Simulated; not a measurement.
Program: an electronic-structure code.

The input (input.yaml):

```yaml
crystal:
  periodic: [false, false, false]
  atoms:
    - { symbol: Ge, position_ang: [-0.002966, -0.053212, -0.02798] }
    - { symbol: H, position_ang: [-0.098322, 0.037857, 1.501609] }
    - { symbol: H, position_ang: [1.446307, 0.052044, -0.49383] }
    - { symbol: O, position_ang: [-0.836577, 1.318803, -0.766374] }
    - { symbol: H, position_ang: [-1.76132, 1.405018, -0.596348] }
    - { symbol: H, position_ang: [-0.640721, -1.36741, -0.500677] }
basis:
  gaussian: { orbitals: def2-SVP }
hamiltonian:
  xc: hf
md:
  timestep: 1.0
  n_steps: 25
  ensemble: nvt_langevin
  temperature: 1500.0
  initial_velocities: maxwell_boltzmann
  seed: 877566
  friction: 0.05
  dt: 0.5
```

Command:

```bash
$ dft run input.yaml --threads 1 --pin off --max-ram 2048MiB --backend cpu --events-out ev --progress --plain --runs-dir out
```

**Question.** What does the program answer?

**Answer.** The program refused the input.

```
Error: YAML parse error: error: line 22 column 3: unknown field `dt`, expected one of timestep, n_steps, ensemble, temperature, temperature_schedule, friction, pressure, stress_2d, fix_cell, beads, quantum_up_to, nose_hoover, initial_velocities, initial_site_velocities, seed, constraints, density_extrapolation, masses
  --> <input>:22:3
   |
20 |   seed: 877566
21 |   friction: 0.05
22 |   dt: 0.5
   |   ^ unknown field `dt`, expected one of timestep, n_steps, ensemble, temperature, temperature_schedule, friction, pressure, stress_2d, fix_cell, beads, quantum_up_to, nose_hoover, initial_velocities, initial_site_velocities, seed, constraints, density_extrapolation, masses
```

The run behind this (6 atoms in its input) lasted 0.04 s of wall time on one thread of AMD EPYC 7R43 (Zen 3). The host was shared, and the program was a development build.
